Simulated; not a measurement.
Values are calculated unless marked as measured or tabulated.
Species: the lawrencium ion Lr+. Configuration: [Xe] 4f14 5d10 5f14 6s1.75 6p6 7s2 6f0.25 (fractional occupations, a model configuration).

Code: a radial shooting solver on a logarithmic mesh with Libxc functionals. Model: non-relativistic Kohn-Sham, MS2 meta-GGA, spin-polarised, spherical densities, point nucleus; open shells are filled with parallel spins first (spin-orbit coupling, left out, can overturn this in heavy ions); meta-GGA in the generalised Kohn-Sham scheme; relativity is left out, which matters for an element this heavy.

Energy parts (hartree):
| part | energy |
|---|---|
| total | -33560.4802 |
| kinetic | 33554.4127 |
| electron-nucleus | -79614.3876 |
| Hartree | 13022.2883 |
| exchange-correlation | -522.7936 |

Orbitals (lengths in bohr, moments of r in powers of bohr):
orbital  occ.  eigenvalue (hartree)      <r>      <r^2>
1s up       1             -4670.231  0.01467  0.0002873
1s down     1             -4670.230  0.01467  0.0002873
2s up       1             -829.0243  0.06112   0.004373
2s down     1             -829.0237  0.06112   0.004373
2p up       3             -804.8812  0.05149   0.003203
2p down     3             -804.8806  0.05149   0.003203
3s up       1             -216.9231   0.1508    0.02590
3s down     1             -216.9225   0.1508    0.02590
3p up       3             -204.8383   0.1427    0.02351
3p down     3             -204.8377   0.1427    0.02351
3d up       5             -182.4223   0.1231    0.01760
3d down     5             -182.4219   0.1231    0.01760
4s up       1             -58.23014   0.3151     0.1116
4s down     1             -58.22958   0.3151     0.1116
4p up       3             -52.41442   0.3130     0.1108
4p down     3             -52.41384   0.3130     0.1108
4d up       5             -41.57020   0.3056     0.1070
4d down     5             -41.56962   0.3056     0.1070
4f up       7             -26.39427   0.2859    0.09438
4f down     7             -26.39372   0.2859    0.09438
5s up       1             -13.15008   0.6326     0.4464
5s down     1             -13.15047   0.6326     0.4464
5p up       3             -10.73340   0.6531     0.4779
5p down     3             -10.73361   0.6531     0.4779
5d up       5              -6.43065   0.7067     0.5661
5d down     5              -6.43020   0.7066     0.5659
5f up       7              -1.26136   0.9186      1.007
5f down     7              -1.25843   0.9179      1.005
6s up       1              -2.05757    1.433      2.291
6s down  0.75              -2.04996    1.434      2.293
6p up       3              -1.39187    1.602      2.881
6p down     3              -1.38465    1.603      2.887
6d up       0              -0.45964    2.325      6.288
6d down     0              -0.45525    2.334      6.344
6f up    0.25              -0.06632    10.07      115.5
7s up       1              -0.39607    3.670      14.99
7s down     1              -0.39520    3.667      14.95
7p up       0              -0.26695    4.345      21.14
7p down     0              -0.26507    4.316      20.82

The highest occupied level is 6f up at -1.805 eV. The configuration is held as typed, so some empty levels lie below it. Spin moment in Bohr magnetons: 0.5. The density falls to 0.001 e/bohr^3 at r = 4.97 bohr. Virial ratio -V/T = 2.00018. The spin density at the nucleus is 31.18 e/bohr^3 (1s 0.07, 2s 0.05, 3s 0.04, 4s 0.03, 5s 0.15, 6s 30.87, 7s -0.03). The electron density at the nucleus is 7.918e+05 e/bohr^3.

Cost: the calculation behind this took 0.37 s on one thread (processor not recorded).
